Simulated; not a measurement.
Species: CH₄Ge, charge 0, singlet. This is methylgermylene, whose ground state is the singlet. CH4Ge (SMILES [CH3][GeH]).
B3LYP-D3(BJ)/def2-TZVP minimum from the program:
```
C
H 1 1.0889
H 1 1.0946 2 109.39
H 1 1.0946 2 109.39 3 116.24
Ge 1 2.0073 2 112.58 3 -121.88
H 5 1.6055 1 93.03 2 180.00
```

Hartree-Fock and MP2 correlation energies in hartree. UHF or UKS for unpaired electrons; spin-orbit terms are left out. Correlated methods leave the cores frozen (noble-gas shells, and filled d and f shells in the p block). No relativity. The restricted determinant of CH4Ge ([CH3][GeH], singlet) is unstable towards broken spin symmetry in at least one set run.

```
basis    X        E(HF)  E(corr, MP2)
-------  -  -----------  ------------
cc-pVTZ  3  -2115.57337      -0.28058
cc-pVQZ  4  -2115.57913      -0.29837
cc-pV5Z  5  -2115.58023      withheld
```

Problem. Fit E(corr) = E∞ + A/X³ to X = 3 and 4, predict X = 5, and compare with the run.

Solution. A = (-0.28058 - (-0.29837))/(1/27 - 1/64) = 0.8308; E∞ = -0.29837 - A/64 = -0.31135; at X = 5, E∞ + A/125 = -0.30471. The run gave -0.30550, 0.79 mEh below the prediction. The same form on X = 4 and 5 gives E∞ = -0.31298, 1.63 mEh below the first estimate.
